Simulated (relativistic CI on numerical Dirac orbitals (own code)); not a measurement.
# Db LII: q coefficients and field-shift factors

Method of calculation: Dirac-Coulomb-Breit CI, orbitals from a KLI potential per configuration, derivatives by finite differences, unscaled Slater integrals, QED left out (own radial code, finite nucleus).

CI space (outside the closed core [Ar] 3d10 4p6 4d10): 4s²4f⁸, 4s4f⁹, 4f¹⁰. Levels of other configurations are missing.

With x = (α/α₀)² − 1 an excitation energy changes as ω = ω₀ + qx; K = 2q/ω₀ is the relative enhancement. Terms are leading LS components, so labels can repeat. The field-shift factor is F = δν/δ⟨r²⟩ for the transition from the lowest level.

Lowest level 4s²4f⁸ ⁵G6.

```tsv
Level	ω₀ (cm⁻¹)	q (cm⁻¹)	F (GHz/fm²)
4s²4f⁸ ³F4	15607	-2237	0.109
4s²4f⁸ ³P2	68129	10800	4.96
4s²4f⁸ ³P0	140617	53920	16.4
4s²4f⁸ ⁷F5	180502	217000	50.1
4s²4f⁸ ⁷F6	186395	199700	47.2
4s²4f⁸ ⁷F3	197595	217300	50.8
4s²4f⁸ ⁵D4	221693	200200	48.8
4s²4f⁸ ³M10	225127	188300	47.9
4s²4f⁸ ⁵D1	229204	229000	54.4
4s²4f⁸ ³I7	233415	195000	48.9
4s²4f⁸ ³K8	251546	195500	50.1
4s²4f⁸ ³G5	256893	202200	51.2
4s²4f⁸ ³L9	260430	193500	50.4
4s²4f⁸ ³H6	271062	197300	51.1
4s²4f⁸ ³F3	271816	208800	53
4s²4f⁸ ³H5	272371	198400	51.1
4s²4f⁸ ³I7	285795	195600	51.7
4s²4f⁸ ³F2	286738	210400	53.9
4s²4f⁸ ³P2	309767	211300	55.2
4s²4f⁸ ⁵D3	316602	213400	55.9
4s²4f⁸ ³F4	316921	222500	57.9
4s²4f⁸ ³H6	320716	207600	55.5
4s²4f⁸ ³H4	324371	209900	55.8
```

At this charge energies of transitions that change n are usually good to better than 1 %, and those within a shell (Δn = 0) to a few per cent.

Q: Which transition from the lowest level has the largest |K|?

A: 4s²4f⁸ ⁷F5 at 180502 cm⁻¹, K = 2.4.
